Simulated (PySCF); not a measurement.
A series of related molecules.

All values: PBE0/pcSseg-1 (PySCF) at GFN2-xTB geometries, gas phase, one conformer each.

**Question.** Rank by HOMO energy, lowest first.
A. `C1C(=C[Si@H](N[SiH3])C=1)OCC`
B. `FCC1=C[Si@@H](N[SiH3])C=C1`
C. `C1=C(C=C[Si@H]1N[SiH3])C=O`
D. `O=C(O)C1=C[Si@@H](N[SiH3])C=C1`
E. `[SiH3]N[Si@H]1C=C(O[SiH3])C=C1`

**Answer.** C (-7.13 eV), D (-7.01 eV), B (-6.70 eV), E (-6.46 eV), A (-6.30 eV).

**Question.** Rank by LUMO energy, lowest first.
A. `[Si@@H]1(N[SiH3])C=C(C(=O)O)C=C1`
B. `[SiH3]N[SiH]1C=CC=C1`
C. `C1[Si@H](C=C(C(=C)C)C=1)N[SiH3]`
D. `CC(=S)C1=C[Si@@H](N[SiH3])C=C1`
E. `CCOC1=C[Si@H](N[SiH3])C=C1`
F. `C1C(=C[Si@@H](C=1)N[SiH3])O[SiH3]`

**Answer.** D (-2.92 eV), A (-2.30 eV), C (-1.73 eV), B (-1.61 eV), F (-1.44 eV), E (-1.25 eV).

**Question.** Rank by dipole moment, highest first.
A. `[O:1]=[CH:2][C:3]1=[CH:4][Si@H:5]([NH:6][SiH3:7])[CH:8]=[CH:9]1` with O1–C2–C3–C4 -179°, C4–Si5–N6–Si7 170°
B. `[CH:1]#[C:2][C:3]1=[CH:4][Si@@H:5]([NH:6][SiH3:7])[CH:8]=[CH:9]1` with C4–Si5–N6–Si7 -83°
C. `[CH3:1][CH2:2][O:3][C:4]1=[CH:5][Si@H:6]([NH:7][SiH3:8])[CH:9]=[CH:10]1` with C1–C2–O3–C4 -179°, C2–O3–C4–C5 0°, C5–Si6–N7–Si8 173°
D. `[CH3:1][C:2](=[S:3])[C:4]1=[CH:5][Si@@H:6]([NH:7][SiH3:8])[CH:9]=[CH:10]1` with C1–C2–C4–C5 0°, C5–Si6–N7–Si8 -169°
E. `[CH2:1]=[CH:2][CH2:3][C:4]1=[CH:5][Si@@H:6]([NH:7][SiH3:8])[CH:9]=[CH:10]1` with C1–C2–C3–C4 -114°, C2–C3–C4–C5 -108°, C5–Si6–N7–Si8 -172°
F. `[F:1][CH2:2][C:3]1=[CH:4][Si@@H:5]([NH:6][SiH3:7])[CH:8]=[CH:9]1` with F1–C2–C3–C4 1°, C4–Si5–N6–Si7 -85°

**Answer.** A (3.28 D), D (2.92 D), F (2.02 D), C (1.68 D), E (1.04 D), B (0.88 D).

All values together:

```csv
SMILES,change,formula,μ (D),HOMO (eV),LUMO (eV),lowest IAO charge (e),highest IAO charge (e),lowest Hirshfeld charge (e),highest Hirshfeld charge (e)
[SiH3]N[SiH]1C=CC=C1,parent,C4H9NSi2,0.90,-6.63,-1.61,-0.926 (N),+1.010 (Si),-0.327 (N),+0.386 (Si)
C#CC1=C[Si@@H](N[SiH3])C=C1,H on C replaced by ethynyl,C6H9NSi2,0.88,-6.63,-2.01,-0.927 (N),+1.016 (Si),-0.327 (N),+0.389 (Si)
C=C(C)C1=C[Si@H](N[SiH3])C=C1,H on C replaced by isopropenyl,C7H13NSi2,1.13,-6.41,-1.73,-0.927 (N),+1.014 (Si),-0.327 (N),+0.382 (Si)
C=CC1=C[Si@H](N[SiH3])C=C1,H on C replaced by vinyl,C6H11NSi2,0.96,-6.44,-1.80,-0.927 (N),+1.013 (Si),-0.327 (N),+0.384 (Si)
[SiH3]N[Si@@H]1C=CC(O[SiH3])=C1,H on C replaced by OSiH3,C4H11NOSi3,0.98,-6.46,-1.44,-0.928 (N),+1.027 (Si),-0.327 (N),+0.393 (Si)
CC(=S)C1=C[Si@@H](N[SiH3])C=C1,H on C replaced by C(S)CH3,C6H11NSSi2,2.92,-6.39,-2.92,-0.927 (N),+1.016 (Si),-0.327 (N),+0.390 (Si)
[SiH3]CC1=C[Si@H](N[SiH3])C=C1,H on C replaced by CH2SiH3,C5H13NSi3,1.00,-6.43,-1.51,-0.928 (N),+1.014 (Si),-0.328 (N),+0.382 (Si)
FCC1=C[Si@@H](N[SiH3])C=C1,H on C replaced by CH2F,C5H10FNSi2,2.02,-6.70,-1.63,-0.926 (N),+1.018 (Si),-0.327 (N),+0.387 (Si)
C=CCC1=C[Si@@H](N[SiH3])C=C1,H on C replaced by allyl,C7H13NSi2,1.04,-6.53,-1.52,-0.927 (N),+1.013 (Si),-0.328 (N),+0.383 (Si)
O=CC1=C[Si@H](N[SiH3])C=C1,H on C replaced by CHO,C5H9NOSi2,3.28,-7.13,-2.52,-0.926 (N),+1.018 (Si),-0.326 (N),+0.394 (Si)
CCOC1=C[Si@H](N[SiH3])C=C1,H on C replaced by OC2H5,C6H13NOSi2,1.68,-6.30,-1.25,-0.929 (N),+1.027 (Si),-0.328 (N),+0.379 (Si)
O=C(O)C1=C[Si@@H](N[SiH3])C=C1,H on C replaced by COOH,C5H9NO2Si2,2.13,-7.01,-2.30,-0.927 (N),+1.017 (Si),-0.326 (N),+0.393 (Si)
```

Conformers: `[SiH3:1][NH:2][SiH:3]1[CH:4]=[CH:5][CH:6]=[CH:7]1` with Si1–N2–Si3–C4 -172°; `[CH:1]#[C:2][C:3]1=[CH:4][Si@@H:5]([NH:6][SiH3:7])[CH:8]=[CH:9]1` with C4–Si5–N6–Si7 -83°; `[CH2:1]=[C:2]([CH3:3])[C:4]1=[CH:5][Si@H:6]([NH:7][SiH3:8])[CH:9]=[CH:10]1` with C1–C2–C4–C5 -154°, C5–Si6–N7–Si8 173°; `[CH2:1]=[CH:2][C:3]1=[CH:4][Si@H:5]([NH:6][SiH3:7])[CH:8]=[CH:9]1` with C1–C2–C3–C4 -179°, C4–Si5–N6–Si7 173°; `[SiH3:1][NH:2][Si@@H:3]1[CH:4]=[CH:5][C:6]([O:7][SiH3:8])=[CH:9]1` with Si1–N2–Si3–C4 -87°, C5–C6–O7–Si8 180°; `[CH3:1][C:2](=[S:3])[C:4]1=[CH:5][Si@@H:6]([NH:7][SiH3:8])[CH:9]=[CH:10]1` with C1–C2–C4–C5 0°, C5–Si6–N7–Si8 -169°; `[SiH3:1][CH2:2][C:3]1=[CH:4][Si@H:5]([NH:6][SiH3:7])[CH:8]=[CH:9]1` with Si1–C2–C3–C4 99°, C4–Si5–N6–Si7 172°; `[F:1][CH2:2][C:3]1=[CH:4][Si@@H:5]([NH:6][SiH3:7])[CH:8]=[CH:9]1` with F1–C2–C3–C4 1°, C4–Si5–N6–Si7 -85°; `[CH2:1]=[CH:2][CH2:3][C:4]1=[CH:5][Si@@H:6]([NH:7][SiH3:8])[CH:9]=[CH:10]1` with C1–C2–C3–C4 -114°, C2–C3–C4–C5 -108°, C5–Si6–N7–Si8 -172°; `[O:1]=[CH:2][C:3]1=[CH:4][Si@H:5]([NH:6][SiH3:7])[CH:8]=[CH:9]1` with O1–C2–C3–C4 -179°, C4–Si5–N6–Si7 170°; `[CH3:1][CH2:2][O:3][C:4]1=[CH:5][Si@H:6]([NH:7][SiH3:8])[CH:9]=[CH:10]1` with C1–C2–O3–C4 -179°, C2–O3–C4–C5 0°, C5–Si6–N7–Si8 173°; `[O:1]=[C:2]([OH:3])[C:4]1=[CH:5][Si@@H:6]([NH:7][SiH3:8])[CH:9]=[CH:10]1` with O1–C2–O3–H 0°, O1–C2–C4–C5 179°, C5–Si6–N7–Si8 -170°.

**Question.** Give the shifts from the parent, `[SiH3]N[SiH]1C=CC=C1`.

**Answer.** 
| SMILES | change in μ (D) | change in HOMO (eV) | change in LUMO (eV) |
| --- | --- | --- | --- |
| C#CC1=C[Si@@H](N[SiH3])C=C1 | -0.02 | 0.00 | -0.40 |
| C=C(C)C1=C[Si@H](N[SiH3])C=C1 | +0.23 | +0.22 | -0.12 |
| C=CC1=C[Si@H](N[SiH3])C=C1 | +0.06 | +0.19 | -0.19 |
| [SiH3]N[Si@@H]1C=CC(O[SiH3])=C1 | +0.08 | +0.17 | +0.17 |
| CC(=S)C1=C[Si@@H](N[SiH3])C=C1 | +2.02 | +0.24 | -1.31 |
| [SiH3]CC1=C[Si@H](N[SiH3])C=C1 | +0.10 | +0.20 | +0.10 |
| FCC1=C[Si@@H](N[SiH3])C=C1 | +1.12 | -0.07 | -0.02 |
| C=CCC1=C[Si@@H](N[SiH3])C=C1 | +0.14 | +0.10 | +0.09 |
| O=CC1=C[Si@H](N[SiH3])C=C1 | +2.38 | -0.50 | -0.91 |
| CCOC1=C[Si@H](N[SiH3])C=C1 | +0.78 | +0.33 | +0.36 |
| O=C(O)C1=C[Si@@H](N[SiH3])C=C1 | +1.23 | -0.38 | -0.69 |

Run times: 12 timed runs behind this (PBE0/pcSseg-1 NMR shielding; inputs of 16 to 23 atoms) took 49 s to 2.9 min of wall time each (median 2 min), on one thread of Arm Neoverse N1. The hosts were shared with other jobs, which can slow a run.
